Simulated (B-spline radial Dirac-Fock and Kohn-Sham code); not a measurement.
Core and valence levels of Bk⁸³⁺

System: Bk⁸³⁺ in the configuration [Ne] 3s2 3p2; nuclear rms radius 5.8153 fm (A = 247).

Method: Dirac-Fock (average of configuration) total-energy differences with a finite nucleus, the Breit interaction including its frequency dependence, and self-energy and vacuum-polarisation corrections. Computed with an atomic code on a B-spline grid. No correlation. Energies are counted from the vacuum level.

All terms are in eV, carry their sign (relaxation lowers the binding energy) and add up to the binding energy; ⟨r⟩ is the mean radius of the orbital in the initial state.

```
subshell  −ε (Koopmans)  relaxation    Gaunt  retardation  self-energy  vacuum polarisation  binding energy  ⟨r⟩ (bohr)
       K       140886.2      -36.43  -621.04        56.08      -426.31               115.28        139973.8       0.013
      L1        33388.6       -6.31   -75.91         5.54       -74.37                19.50         33257.0       0.051
      L2        32590.4       -9.85  -126.51         9.47        -9.34                 2.88         32457.1       0.041
      L3        27469.5       -6.16   -74.57        18.21        -7.72                -0.46         27398.8       0.052
      M1        13406.6       -0.61   -20.06         2.20       -20.14                 5.27         13373.2       0.127
    M2,3        12213.4       -0.61   -23.60         4.92        -2.98                 0.23         12191.4       0.134
```

For the deepest level, K (1s), the Breit terms make up -0.404 % of the binding energy, QED -0.222 % and orbital relaxation -0.026 %.

Spin-orbit splittings: 2p 5058.3 eV.

Going to the tabulated ground configuration of the next ion removes an electron from M2,3 (3p), computed at 12191.4 eV. NIST lists 13090 ± 190 eV as the ionisation energy of this species (theoretical), +898.63 eV from the computed value. Where a p, d or f shell is open in either ion the computed value averages over both j values and all terms, while the table refers to the lowest levels; that difference holds spin-orbit splitting (largest in heavy or highly charged ions), term energies where several electrons share open shells, and correlation, and it can reach 10 % or more.
